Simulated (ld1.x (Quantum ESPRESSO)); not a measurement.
cerium: ultrasoft pseudisation with PBE, scalar-relativistic reference atom.

```json
{"Element": "cerium", "Generator": "ld1.x (Quantum ESPRESSO) 7.5", "Type": "ultrasoft", "Functional": "PBE", "Relativity": "scalar-relativistic", "Frozen core": "[Kr] 4d10", "Valence charge": "12", "Reference configuration": "4f1 5s2 5p6 5d1 6s1 6p0 (charge +1)", "Partial waves": "5s (bound): rcut 1.90, rcutus 2.35 bohr; 6s (bound): rcut 1.90, rcutus 2.35 bohr; 5p (bound): rcut 2.30, rcutus 2.80 bohr; 6p (bound, empty): rcut 2.30, rcutus 2.80 bohr; 5d (bound): rcut 2.60, rcutus 2.85 bohr; 5d channel at -0.15 Ry: rcut 2.60, rcutus 2.85 bohr; 4f (bound): rcut 1.65, rcutus 1.80 bohr; 4f channel at 1.1 Ry: rcut 1.65, rcutus 1.80 bohr", "Local potential": "all-electron potential smoothed inside 1.70 bohr (lloc = -1)", "Core correction": "a·sin(br)/r model core, default radius (core density twice the valence density)", "Augmentation charge": "PSQ, radius 1.75 bohr"}
```

Q: Is a potential produced?

A: No. ld1.x (Quantum ESPRESSO) 7.5 stopped with "compute_chi: n is too large": near the origin the numerical χ = (ε − T − V_loc)φ did not join its small-r series within 0.05 bohr.

Time and hardware: the calculation behind this lasted 0.15 s of wall time on one thread (processor not recorded).
